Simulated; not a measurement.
Gas-phase electronic energies from the program, PBE0-D4/def2-TZVP geometries. CCSD(T)/CBS adds triple-zeta CCSD(T) − MP2 to the extrapolated MP2 energy (def2 sets, frozen cores). This one scheme is used for every species. Functionals use def2-TZVPP. B3LYP here is the variant with VWN-RPA as its local correlation; programs differ in this. Each species was taken in one conformer, which may not be the lowest.

Reaction (substitution at a C–C bond): `FCCCOCF` + H₂S → `FCOCS` + `CCF`

```json
{"level": "PBE0-D4", "ΔE (kJ/mol)": "16.7", "difference from CCSD(T)/CBS": "-3.6"}
{"level": "B3LYP-D4", "ΔE (kJ/mol)": "17.0", "difference from CCSD(T)/CBS": "-3.3"}
{"level": "ωB97X-V", "ΔE (kJ/mol)": "20.2", "difference from CCSD(T)/CBS": "-0.1"}
{"level": "PBE", "ΔE (kJ/mol)": "10.3", "difference from CCSD(T)/CBS": "-10.0"}
{"level": "r2SCAN", "ΔE (kJ/mol)": "15.2", "difference from CCSD(T)/CBS": "-5.1"}
{"level": "B3LYP", "ΔE (kJ/mol)": "12.1", "difference from CCSD(T)/CBS": "-8.2"}
{"level": "HF/def2-TZVPP", "ΔE (kJ/mol)": "17.2", "difference from CCSD(T)/CBS": "-3.1"}
{"level": "MP2/def2-TZVPP", "ΔE (kJ/mol)": "20.6", "difference from CCSD(T)/CBS": "0.3"}
{"level": "SCS-MP2/def2-TZVPP", "ΔE (kJ/mol)": "19.6", "difference from CCSD(T)/CBS": "-0.7"}
{"level": "CCSD(T)/def2-TZVPP", "ΔE (kJ/mol)": "23.1", "difference from CCSD(T)/CBS": "2.8"}
{"level": "HF/def2-QZVPP", "ΔE (kJ/mol)": "16.5", "difference from CCSD(T)/CBS": "-3.8"}
{"level": "MP2/def2-QZVPP", "ΔE (kJ/mol)": "18.8", "difference from CCSD(T)/CBS": "-1.5"}
{"level": "SCS-MP2/def2-QZVPP", "ΔE (kJ/mol)": "17.8", "difference from CCSD(T)/CBS": "-2.5"}
{"level": "HF/CBS(def2)", "ΔE (kJ/mol)": "16.4", "difference from CCSD(T)/CBS": "-3.9"}
{"level": "MP2/CBS(def2)", "ΔE (kJ/mol)": "17.8", "difference from CCSD(T)/CBS": "-2.5"}
{"level": "CCSD/CBS(def2)", "ΔE (kJ/mol)": "20.7", "difference from CCSD(T)/CBS": "0.4"}
{"level": "CCSD(T)/CBS", "ΔE (kJ/mol)": "20.3", "difference from CCSD(T)/CBS": "0"}
```

Largest T1 diagnostic among the species: 0.012.

From PBE to PBE0 (25 % exact exchange), in def2-TZVPP and without D4, ΔE moves by +3.3 kJ/mol. In def2-TZVPP, CCSD(T) changes the Hartree–Fock value by +5.9 kJ/mol (the triples alone add −0.4 kJ/mol) and MP2 changes it by +3.4 kJ/mol.

CCSD(T)/CBS has its own doubt, a few kJ/mol and more with outer-core shells, so smaller differences from it don't rank the levels.

Wall-clock times of runs on species here (3 to 15 atoms): PBE0-D4/def2-TZVPP single point (4 runs), 0.25 to 2.3 s each on 2 to 4 threads, plus one NVIDIA H100 GPU for one of the runs; wB97X-V/def2-TZVPP single point (4 runs), 0.45 to 4.9 s each on 2 to 4 threads, plus one NVIDIA H100 GPU for one of the runs; MP2/def2-QZVPP single point (3 runs), 4.5 to 15 s each on 2 to 4 threads, plus one NVIDIA H100 GPU for one of the runs; PBE0-D4/def2-TZVP vibrational analysis (3 runs), 2.9 to 97 s each on 2 to 4 threads. They ran on AMD EPYC 7R13 or Intel Xeon Platinum 8375C (where recorded). Some hosts and some GPUs were shared with other jobs. The program was a development build.
